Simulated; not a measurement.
Ni(methallyl)Me(PH3) (C5H13NiP). Total charge 0; triplet. Geometry PBE0-D4/def2-SVP.

Cartesian coordinates in Å:
```
Ni 0.3129 -0.7990 0.3303
C -1.8542 -0.6842 0.4096
C -1.3798 0.0868 -0.6709
C -1.6184 1.5717 -0.6748
C -0.5202 -0.4774 -1.6343
H -1.9969 -1.7643 0.2799
H -2.4524 -0.2159 1.1947
H -2.5358 1.7813 -1.2488
H -1.7672 1.9692 0.3399
H -0.7968 2.1214 -1.1581
H -0.5883 -1.5464 -1.8663
H -0.0844 0.1520 -2.4138
C 1.9264 -1.9258 0.5042
H 2.2461 -2.0768 1.5517
H 2.8016 -1.5453 -0.0504
H 1.7005 -2.9258 0.0901
P 1.3298 1.1810 1.0711
H 1.9465 1.0590 2.3448
H 0.8299 2.5049 1.2521
H 2.5005 1.5335 0.3492
```

The 6-31G sets use Cartesian d functions. B3LYP takes the VWN-RPA correlation. The order of the spin states hangs on the level: the singlet lies 1.00 eV below the triplet at PBE0-D4/def2-TZVP, but 2.68 eV above it at HF/6-31G.

Question: Estimate the α-spin orbital energies around the gap (eV) with HF/6-31G, PBE-D4/def2-TZVP, B3LYP-D4/6-31G, PBE0-D4/def2-TZVP, CAM-B3LYP-D4/def2-TZVP.

Answer: 
| orbital | HF/6-31G | PBE-D4/def2-TZVP | B3LYP-D4/6-31G | PBE0-D4/def2-TZVP | CAM-B3LYP-D4/def2-TZVP |
| --- | --- | --- | --- | --- | --- |
| HOMO−13 | -16.58 | -9.08 | -10.41 | -11.17 | -12.56 |
| HOMO−12 | -16.53 | -9.04 | -10.23 | -10.80 | -12.26 |
| HOMO−11 | -16.14 | -8.86 | -10.19 | -10.59 | -12.10 |
| HOMO−10 | -15.23 | -8.71 | -9.88 | -10.25 | -11.71 |
| HOMO−9 | -15.14 | -8.61 | -9.67 | -10.14 | -11.59 |
| HOMO−8 | -14.17 | -8.57 | -9.65 | -10.12 | -11.57 |
| HOMO−7 | -13.73 | -7.80 | -9.01 | -9.62 | -11.05 |
| HOMO−6 | -13.64 | -7.02 | -8.72 | -9.49 | -10.90 |
| HOMO−5 | -13.23 | -6.45 | -8.01 | -8.97 | -10.39 |
| HOMO−4 | -13.16 | -5.90 | -7.86 | -8.83 | -10.25 |
| HOMO−3 | -13.06 | -5.63 | -7.66 | -8.62 | -10.04 |
| HOMO−2 | -10.96 | -5.51 | -7.24 | -7.78 | -9.08 |
| HOMO−1 | -8.77 | -4.71 | -5.41 | -5.97 | -7.23 |
| HOMO | -7.13 | -3.92 | -4.59 | -5.21 | -6.43 |
| LUMO | 3.01 | -0.72 | 0.27 | 0.02 | 0.97 |
| LUMO+1 | 3.77 | -0.58 | 0.54 | 0.24 | 1.25 |
| LUMO+2 | 3.85 | -0.29 | 0.86 | 0.52 | 1.59 |
| LUMO+3 | 4.21 | -0.20 | 1.05 | 0.63 | 1.63 |
| LUMO+4 | 4.60 | 0.71 | 1.47 | 1.49 | 2.30 |
| LUMO+5 | 4.92 | 1.05 | 2.03 | 1.83 | 2.60 |
| β HOMO | -7.76 | -4.72 | -5.40 | -6.01 | -7.28 |
| β LUMO | 2.88 | -3.58 | -1.39 | -1.69 | -0.64 |

Cost: 5 timed runs behind this (inputs of 20 atoms) took 7.5 s to 1.9 min of wall time each (median 19 s), on 4 threads of Arm Neoverse N1. For example: B3LYP-D4/6-31G single point, 18 s; PBE-D4/def2-TZVP single point, 19 s; PBE0-D4/def2-TZVP single point, 1.8 min; CAM-B3LYP-D4/def2-TZVP single point, 1.9 min. Launch command: `dft run in.yaml --threads 4 --pin off --events-out ev --progress --plain --max-ram 8704MiB`. Each time covers all that its run computed. The hosts were shared, so the times are rough. The program was a development build.
